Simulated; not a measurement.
Values are calculated unless marked as measured or tabulated.
The actinium ion Ac+, 88 electrons, occupied as [Rn] 7s2.

Code: a radial shooting solver on a logarithmic mesh with Libxc functionals. Model: Dirac Kohn-Sham, PBEsol, spin-unpolarised, spherical densities, finite nucleus; Fermi nuclear charge, rms radius 5.6697 fm.

Energy parts (hartree):
| part | energy |
|---|---|
| total | -25766.8004 |
| kinetic | 30990.5819 |
| electron-nucleus | -65976.8876 |
| Hartree | 9663.1152 |
| exchange-correlation | -443.6099 |

Orbitals (lengths in bohr, moments of r in powers of bohr):
orbital,occ.,eigenvalue (hartree),<r^2>,<1/r>,<r^4>
1s1/2,2,-3922.233,0.0002876,115.6,2.339e-07
2s1/2,2,-723.6059,0.004259,29.02,0.00003226
2p1/2,2,-697.6306,0.002952,29.00,0.00001860
2p3/2,4,-578.2775,0.004121,21.93,0.00003336
3s1/2,2,-180.6002,0.02754,10.59,0.001151
3p1/2,2,-168.6660,0.02480,10.51,0.0009808
3p3/2,4,-141.4166,0.03098,8.647,0.001503
3d3/2,4,-122.0480,0.02335,8.551,0.0009606
3d5/2,6,-116.4232,0.02501,8.162,0.001087
4s1/2,2,-45.04144,0.1289,4.534,0.02387
4p1/2,2,-39.69785,0.1291,4.427,0.02451
4p3/2,4,-32.71416,0.1576,3.784,0.03636
4d3/2,4,-24.07173,0.1588,3.600,0.03913
4d5/2,6,-22.77658,0.1681,3.463,0.04374
4f5/2,6,-11.44759,0.1666,3.180,0.05060
4f7/2,8,-11.12137,0.1714,3.129,0.05348
5s1/2,2,-9.86167,0.5717,1.982,0.4606
5p1/2,2,-7.84508,0.6283,1.869,0.5670
5p3/2,4,-6.27477,0.7701,1.634,0.8531
5d3/2,4,-3.32576,1.016,1.403,1.579
5d5/2,6,-3.09853,1.081,1.353,1.790
6s1/2,2,-1.74264,2.854,0.8273,11.69
6p1/2,2,-1.17999,3.627,0.7285,19.48
6p3/2,4,-0.92801,4.615,0.6351,31.78
7s1/2,2,-0.34170,17.18,0.3206,424.7

The highest occupied level is 7s1/2 at -9.298 eV. The electron density at the nucleus is 4.84e+06 e/bohr^3. Summed over all electrons, <r^2> = 87.48 bohr^2, which gives a Langevin (diamagnetic) susceptibility term of -69.3 x 10^-6 cm^3/mol. For comparison, the ionisation energy in NIST's Atomic Spectra Database is 11.75 eV (semi-empirical). In exact Kohn-Sham theory the highest level is minus the ionisation energy, but local and semilocal functionals leave it too shallow, through self-interaction and a potential that decays too fast; potentials with the right tail come closer.

Cost: the run behind this needed 0.19 s of wall time on one thread (processor not recorded).
